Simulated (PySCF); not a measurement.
**Magnetisability: SMILES C=C/C(=C/Cl)c1ncns1, C₆H₅ClN₂S**

Cartesian coordinates in Å; atom numbers follow the order of the lines, from 1:
```xyz
15

C     1.7478    1.4186    0.3407
C     1.7350    0.1079    0.1368
C     0.5639   -0.7387   -0.0998
C     0.7974   -2.0555   -0.2833
Cl   -0.3931   -3.2418   -0.5744
C    -0.7649   -0.1773   -0.1321
N    -1.0753    1.0780    0.0333
C    -2.3973    1.2505   -0.0578
N    -3.1508    0.2108   -0.2847
S    -2.2298   -1.1185   -0.4071
H     2.6770    1.9375    0.5044
H     0.8451    2.0019    0.3496
H     2.6675   -0.4424    0.1361
H     1.8003   -2.4524   -0.2551
H    -2.8271    2.2292    0.0545
```

Computed, not measured: PySCF 2.14.0, GIAO wB97X-D/pcSseg-1 magnetisability, rotational g tensor and spin-rotation constants, non-relativistic, gas phase. Geometry: GFN2-xTB.

Task: What are the magnetisability and the molar susceptibility?

Result: Isotropic -1555 × 10⁻³⁰ J/T², or -93.6 × 10⁻⁶ cm³/mol; principal values -2377, -1192, -1095 × 10⁻³⁰ J/T², anisotropy 1236 × 10⁻³⁰ J/T² (root of half the summed squared differences of the principal values). The susceptibility is in cgs units.

Task: Split it along the inertial axes a, b, c into diamagnetic and paramagnetic parts about the centre of mass, with the quadrupole moment.

Result: 
```csv
axis,χ (10⁻⁶ cm³/mol),diamagnetic (10⁻⁶ cm³/mol),paramagnetic (10⁻⁶ cm³/mol),summed x² of all electrons (Å²),quadrupole Θ (D Å)
a,-66.3,-1096.1,1029.8,256.1,+6.07
b,-71.4,-1152.7,1081.2,242.8,-0.69
c,-143.2,-2116.8,1973.7,15.6,-5.38
```
Anisotropies 2χaa − χbb − χcc = +81.9 and 2χbb − χaa − χcc = +66.7 × 10⁻⁶ cm³/mol. Θ is traceless in Buckingham's convention.

Task: And the rotational g tensor?

Result: 
| axis | rotational constant (GHz) | g | nuclear part | electronic part |
| --- | --- | --- | --- | --- |
| a | 1.2064 | -0.0356 | 0.5480 | -0.5836 |
| b | 1.0883 | -0.0275 | 0.5253 | -0.5528 |
| c | 0.5721 | +0.0056 | 0.5361 | -0.5305 |

Asymmetric top; isotopes 12C, 35Cl, 1H, 14N, 32S; no vibrational averaging.

The PySCF run behind this (15 atoms in its input) took 2.5 min of wall time on one thread of AMD EPYC, with a peak memory of 1.2 GiB. The host was shared with other jobs, which can slow a run.
